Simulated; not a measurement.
Reactions of C3H5IS, SMILES `CC(=S)CI`.

Program: an electronic-structure code. Geometries: PBE0-D4/def2-TZVP. ΔE: electronic, gas phase. CCSD(T)/CBS adds triple-zeta CCSD(T) − MP2 to the extrapolated MP2 energy (def2 sets, frozen cores). This one scheme is used for every species. DFT in def2-TZVPP. Elements past krypton have def2 core potentials. For I, Te outer-core shells are correlated without core-valence functions, which leaves a few kJ/mol of doubt a bond. Each species was taken in one conformer, which may not be the lowest.

```csv
reaction,r2SCAN-D4 (eV),MP2/CBS(def2) (eV),CCSD(T)/CBS(def2) (eV)
`CC(=S)CI` + H₂Te → `[TeH]CI` + `CC=S`,0.32,0.24,0.24
`CC(=S)CI` + CH₃NH₂ → `CNC(C)=S` + `CI`,-0.73,-0.50,-0.52
`CC(=S)CI` + `O[SiH2]O` → `CC(=S)O[SiH2]O` + `CI`,0.03,0.29,0.21
`CC(=S)CI` + H–F → `FCI` + `CC=S`,0.72,1.10,0.91
```

Largest T1 diagnostic: 0.016, for `CC=S`.

Wall-clock times of runs on species here: PBE0-D4/def2-TZVP vibrational analysis (9 runs), 1.2 s to 4 min each. They ran on 2 to 4 threads of various AMD EPYC and Arm Neoverse processors (where recorded). Some shared hosts; development build.
